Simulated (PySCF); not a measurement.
Calculation: PySCF 2.14.0 with PBE-D3(BJ)/def2-TZVP // r2SCAN-D4/def2-SVP. Gas-phase values, no solvent. One relaxed conformer stands for a flexible species; it need not be the lowest. 

Reference species: [Zn(OCH3)2] (neutral, multiplicity 1).

The coordination number is 2 and the mean distance from the central atom to its bonded neighbours is 1.762 Å.

Changed species: [Zn(N(CH3)2)2] (2 of 2 OCH3 replaced by N(CH3)2; the reference has 0 of 2 OCH3 replaced by N(CH3)2).

Question: What does the change do to the coordination number and mean distance from the central atom to its bonded neighbours?

Answer: the coordination number stays essentially unchanged; the mean distance from the central atom to its bonded neighbours rises by 0.038 Å, to 1.800 Å.
